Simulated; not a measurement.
Reactions of CH2BFO, SMILES `FB1CO1`.

Program: an electronic-structure code. Geometries: PBE0-D4/def2-TZVP. ΔE: electronic, gas phase. CBS: MP2 limit from def2 TZ/QZ plus the TZ coupled-cluster correction, frozen cores. This one scheme is used for every species. Elements past krypton have def2 core potentials. For In, Y outer-core shells are correlated without core-valence functions, which leaves a few kJ/mol of doubt a bond. One conformer a species, not always the lowest.

Order these by ΔE at CCSD(T)/CBS, lowest first. (An estimate is asked.)
A. `FB1CO1` + `BO[SiH2]N` → `BOB1CO1` + `N[SiH2]F`
B. `FB1CO1` + `F[CH2][InH2]` → `[InH2][B]1CO1` + `FCF`
C. `FB1CO1` + `BO` → `BOB1CO1` + H–F
D. `FB1CO1` + `CC(C)N` → `NB1CO1` + `CC(C)F`
E. `FB1CO1` + `[CH3][Y]([F])[Cl]` → `ClB1CO1` + `[CH3][Y]([F])[F]`
F. `FB1CO1` + `C[SiH]1CN1` → `B1CO1` + `C[Si]1(F)CN1`

F (-0.31 eV), A (-0.21 eV), D (+0.17 eV), C (+0.30 eV), E (+0.47 eV), B (+1.25 eV).

Largest T1 diagnostic: 0.016, for `B1CO1`.

Wall times of runs on species here: PBE0-D4/def2-TZVP vibrational analysis (17 runs), 1.2 s to 2.6 min each. They ran on 2 to 4 threads of various AMD EPYC, Arm Neoverse and Intel Xeon processors (where recorded). Some shared hosts; development build.
